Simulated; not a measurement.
**Molecular dynamics of CHGaO$_{2}$**

The input (input.yaml):

```yaml
crystal:
  periodic: [false, false, false]
  atoms:
    - { symbol: O, position_ang: [1.648699, -1.669933, 1.53302] }
    - { symbol: C, position_ang: [0.909929, -1.06217, 0.876244] }
    - { symbol: O, position_ang: [0.167172, -0.452945, 0.216493] }
    - { symbol: Ga, position_ang: [-0.709095, 2.043688, -1.049965] }
    - { symbol: H, position_ang: [-1.966804, 1.06786, -1.617292] }
basis:
  gaussian: { orbitals: def2-SVP }
hamiltonian:
  xc: b3lyp
md:
  timestep: 2.5
  n_steps: 40
  ensemble: nvt_langevin
  temperature: 500.0
  initial_velocities: maxwell_boltzmann
  seed: 235088
  friction: 0.02
scf:
  lower_state_search: "off"
```

Command:

```bash
$ dft run input.yaml --threads 1 --pin off --max-ram 2048MiB --backend cpu --events-out ev --progress --plain --runs-dir out
```

It starts from a relaxed structure.

Output, in part (step lines, the closing report, with atoms numbered from 0):

```
md step     0: t =     0.00 fs  T =   400.0 K  F+E_penalty+E_count = -57515.89399851 eV  E_kin = 0.258520 eV  (14 SCF iters)
md step     1: t =     2.50 fs  T =   430.8 K  F+E_penalty+E_count = -57515.86007150 eV  E_kin = 0.278399 eV  (21 SCF iters)
md step     2: t =     5.00 fs  T =   256.6 K  F+E_penalty+E_count = -57515.82058296 eV  E_kin = 0.165820 eV  (21 SCF iters)
md step     3: t =     7.50 fs  T =   304.7 K  F+E_penalty+E_count = -57515.83049261 eV  E_kin = 0.196897 eV  (21 SCF iters)
md step     4: t =    10.00 fs  T =   222.9 K  F+E_penalty+E_count = -57515.77421834 eV  E_kin = 0.144090 eV  (21 SCF iters)
md step     5: t =    12.50 fs  T =   176.5 K  F+E_penalty+E_count = -57515.74280946 eV  E_kin = 0.114042 eV  (21 SCF iters)
md step     6: t =    15.00 fs  T =   128.9 K  F+E_penalty+E_count = -57515.71421679 eV  E_kin = 0.083297 eV  (21 SCF iters)
md step     7: t =    17.50 fs  T =   190.9 K  F+E_penalty+E_count = -57515.69364572 eV  E_kin = 0.123368 eV  (23 SCF iters)
md step     8: t =    20.00 fs  T =   216.2 K  F+E_penalty+E_count = -57515.73582690 eV  E_kin = 0.139738 eV  (22 SCF iters)
md step     9: t =    22.50 fs  T =   172.0 K  F+E_penalty+E_count = -57515.71981684 eV  E_kin = 0.111173 eV  (22 SCF iters)
md step    10: t =    25.00 fs  T =   140.7 K  F+E_penalty+E_count = -57515.74558966 eV  E_kin = 0.090932 eV  (21 SCF iters)
md step    11: t =    27.50 fs  T =   230.3 K  F+E_penalty+E_count = -57515.76803846 eV  E_kin = 0.148818 eV  (21 SCF iters)
md step    12: t =    30.00 fs  T =   330.8 K  F+E_penalty+E_count = -57515.76277727 eV  E_kin = 0.213799 eV  (21 SCF iters)
md step    13: t =    32.50 fs  T =   497.8 K  F+E_penalty+E_count = -57515.79159611 eV  E_kin = 0.321708 eV  (22 SCF iters)
md step    14: t =    35.00 fs  T =   499.3 K  F+E_penalty+E_count = -57515.77664793 eV  E_kin = 0.322673 eV  (22 SCF iters)
md step    15: t =    37.50 fs  T =   497.2 K  F+E_penalty+E_count = -57515.78135311 eV  E_kin = 0.321343 eV  (21 SCF iters)
md step    16: t =    40.00 fs  T =   558.2 K  F+E_penalty+E_count = -57515.77331865 eV  E_kin = 0.360795 eV  (22 SCF iters)
md step    17: t =    42.50 fs  T =   471.7 K  F+E_penalty+E_count = -57515.78191638 eV  E_kin = 0.304832 eV  (20 SCF iters)
md step    18: t =    45.00 fs  T =   367.4 K  F+E_penalty+E_count = -57515.78347471 eV  E_kin = 0.237427 eV  (22 SCF iters)
md step    19: t =    47.50 fs  T =   292.9 K  F+E_penalty+E_count = -57515.72535020 eV  E_kin = 0.189318 eV  (22 SCF iters)
md step    20: t =    50.00 fs  T =   336.3 K  F+E_penalty+E_count = -57515.76449297 eV  E_kin = 0.217327 eV  (21 SCF iters)
md step    21: t =    52.50 fs  T =   357.9 K  F+E_penalty+E_count = -57515.74452016 eV  E_kin = 0.231322 eV  (22 SCF iters)
md step    22: t =    55.00 fs  T =   424.9 K  F+E_penalty+E_count = -57515.77366552 eV  E_kin = 0.274630 eV  (21 SCF iters)
md step    23: t =    57.50 fs  T =   529.1 K  F+E_penalty+E_count = -57515.80091206 eV  E_kin = 0.341965 eV  (22 SCF iters)
md step    24: t =    60.00 fs  T =   594.5 K  F+E_penalty+E_count = -57515.78756877 eV  E_kin = 0.384245 eV  (22 SCF iters)
md step    25: t =    62.50 fs  T =   420.3 K  F+E_penalty+E_count = -57515.79218436 eV  E_kin = 0.271656 eV  (21 SCF iters)
md step    26: t =    65.00 fs  T =   389.1 K  F+E_penalty+E_count = -57515.79458798 eV  E_kin = 0.251448 eV  (21 SCF iters)
md step    27: t =    67.50 fs  T =   450.7 K  F+E_penalty+E_count = -57515.81155807 eV  E_kin = 0.291269 eV  (21 SCF iters)
md step    28: t =    70.00 fs  T =   496.2 K  F+E_penalty+E_count = -57515.84146374 eV  E_kin = 0.320679 eV  (22 SCF iters)
md step    29: t =    72.50 fs  T =   475.4 K  F+E_penalty+E_count = -57515.84204647 eV  E_kin = 0.307250 eV  (22 SCF iters)
md step    30: t =    75.00 fs  T =   354.2 K  F+E_penalty+E_count = -57515.82870935 eV  E_kin = 0.228908 eV  (21 SCF iters)
md step    31: t =    77.50 fs  T =   348.5 K  F+E_penalty+E_count = -57515.82949682 eV  E_kin = 0.225245 eV  (20 SCF iters)
md step    32: t =    80.00 fs  T =   426.3 K  F+E_penalty+E_count = -57515.82025649 eV  E_kin = 0.275511 eV  (22 SCF iters)
md step    33: t =    82.50 fs  T =   393.7 K  F+E_penalty+E_count = -57515.80963745 eV  E_kin = 0.254446 eV  (21 SCF iters)
md step    34: t =    85.00 fs  T =   361.1 K  F+E_penalty+E_count = -57515.81761498 eV  E_kin = 0.233369 eV  (22 SCF iters)
md step    35: t =    87.50 fs  T =   356.4 K  F+E_penalty+E_count = -57515.84769548 eV  E_kin = 0.230369 eV  (22 SCF iters)
md step    36: t =    90.00 fs  T =   351.2 K  F+E_penalty+E_count = -57515.86312074 eV  E_kin = 0.226952 eV  (22 SCF iters)
md step    37: t =    92.50 fs  T =   260.0 K  F+E_penalty+E_count = -57515.85623663 eV  E_kin = 0.168037 eV  (22 SCF iters)
md step    38: t =    95.00 fs  T =   239.8 K  F+E_penalty+E_count = -57515.85926900 eV  E_kin = 0.154994 eV  (21 SCF iters)
md step    39: t =    97.50 fs  T =   181.4 K  F+E_penalty+E_count = -57515.84028943 eV  E_kin = 0.117269 eV  (22 SCF iters)
md step    40: t =   100.00 fs  T =   178.4 K  F+E_penalty+E_count = -57515.79695309 eV  E_kin = 0.115284 eV  (22 SCF iters)
Total energy: -57515.79717184 eV, -2113.6665604574 hartree
Atom 0 at     2.076836    -1.518809     1.279210 Å, force     1.429459    -0.735619     0.491804 eV/Å
Atom 1 at     1.224231    -1.028227     0.687043 Å, force    -0.282328     0.012133     0.605665 eV/Å
Atom 2 at     0.313300    -0.530273     0.191484 Å, force    -1.157410     0.777639    -1.116313 eV/Å
Atom 3 at    -0.976300     2.299453    -1.151254 Å, force    -0.510442    -0.488627    -0.128826 eV/Å
Atom 4 at    -2.335171     1.217497    -1.548936 Å, force     0.520721     0.434475     0.147670 eV/Å
Dipole moment:     0.170393     0.017706     0.044701 e Å
```

The run went to its last step. The mean temperature of the second half is 25 % below the set value. A step of 2.5 fs is long for free X–H stretches (periods near 10 fs) and can bias their spread and the temperature. A run of 0.1 ps of so small a system gives no equilibrium averages.

The same pairs are bonded in the first frame and the last. Pairs count as bonded within 1.25 times the sum of covalent radii (0.12 Å more for H–H).

Last frame:

```xyz
5
Properties=species:S:1:pos:R:3
O 2.077 -1.519 1.279
C 1.224 -1.028 0.687
O 0.313 -0.530 0.192
Ga -0.976 2.300 -1.151
H -2.335 1.218 -1.549
```

The run took 2 min on 1 thread of Arm Neoverse N1, on a shared host, peak memory 0.13 GiB.
